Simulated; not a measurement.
Results of a calculation; reference values are marked as such.
Species: Lr V. Configuration: [Rn] 5f13 (the NIST ground configuration).

Level of theory: scalar-relativistic Kohn-Sham, BLYP, spin-polarised, spherical densities, finite nucleus; open shells are filled with parallel spins first (spin-orbit coupling, left out, can overturn this in heavy ions); Fermi nuclear charge, rms radius 5.95 fm (estimated from 0.836 A^(1/3) + 0.57 fm) (a radial shooting solver on a logarithmic mesh with Libxc functionals).

Energy parts (Ry):
part                        energy
total                  -74980.4696
kinetic                 93208.9215
electron-nucleus      -194131.0330
Hartree                 27105.5017
exchange-correlation    -1163.8598

Orbitals (lengths in bohr, moments of r in powers of bohr; r(90%) holds 90 % of the orbital's charge):
\begin{tabular}{lrrrr}
orbital & occ. & eigenvalue (Ry) & r(90%) & <r^2> \\ \hline
1s down & 1 & -11304.38 & 0.0215 & 0.0001869 \\
1s up & 1 & -11304.38 & 0.0215 & 0.0001869 \\
2s up & 1 & -2214.597 & 0.0753 & 0.002747 \\
2s down & 1 & -2214.597 & 0.0753 & 0.002747 \\
2p up & 3 & -1754.961 & 0.0761 & 0.002640 \\
2p down & 3 & -1754.961 & 0.0761 & 0.002640 \\
3s up & 1 & -580.9855 & 0.183 & 0.01768 \\
3s down & 1 & -580.9727 & 0.183 & 0.01768 \\
3p up & 3 & -456.5385 & 0.196 & 0.01999 \\
3p down & 3 & -456.5247 & 0.196 & 0.01999 \\
3d up & 5 & -366.9876 & 0.186 & 0.01685 \\
3d down & 5 & -366.9766 & 0.186 & 0.01685 \\
4s up & 1 & -159.7030 & 0.380 & 0.07975 \\
4s down & 1 & -159.6948 & 0.380 & 0.07975 \\
4p up & 3 & -119.2573 & 0.420 & 0.09657 \\
4p down & 3 & -119.2506 & 0.420 & 0.09657 \\
4d up & 5 & -85.12942 & 0.444 & 0.1042 \\
4d down & 5 & -85.12187 & 0.444 & 0.1042 \\
4f up & 7 & -51.29173 & 0.443 & 0.09721 \\
4f down & 7 & -51.27963 & 0.443 & 0.09720 \\
5s up & 1 & -39.88006 & 0.753 & 0.3201 \\
5s down & 1 & -39.84368 & 0.753 & 0.3199 \\
5p up & 3 & -26.77445 & 0.865 & 0.4174 \\
5p down & 3 & -26.72898 & 0.865 & 0.4171 \\
5d up & 5 & -14.89783 & 1.01 & 0.5564 \\
5d down & 5 & -14.84741 & 1.01 & 0.5563 \\
6s up & 1 & -8.32377 & 1.64 & 1.491 \\
6s down & 1 & -8.28526 & 1.64 & 1.495 \\
6p up & 3 & -5.18544 & 2.07 & 2.336 \\
6p down & 3 & -5.15949 & 2.08 & 2.346 \\
5f up & 7 & -4.05860 & 1.49 & 1.079 \\
5f down & 6 & -4.01147 & 1.49 & 1.086 \\
\end{tabular}

The highest occupied level is 5f down at -54.579 eV. The density falls to 0.001 e/bohr^3 at r = 3.08 bohr. Spin moment in Bohr magnetons: 1. The spin density at the nucleus is -4.73 e/bohr^3 (1s 0.01, 2s -1.12, 3s -7.65, 4s 7.14, 5s -22.44, 6s 19.33).

The run behind this took 0.34 s on one thread (processor not recorded).
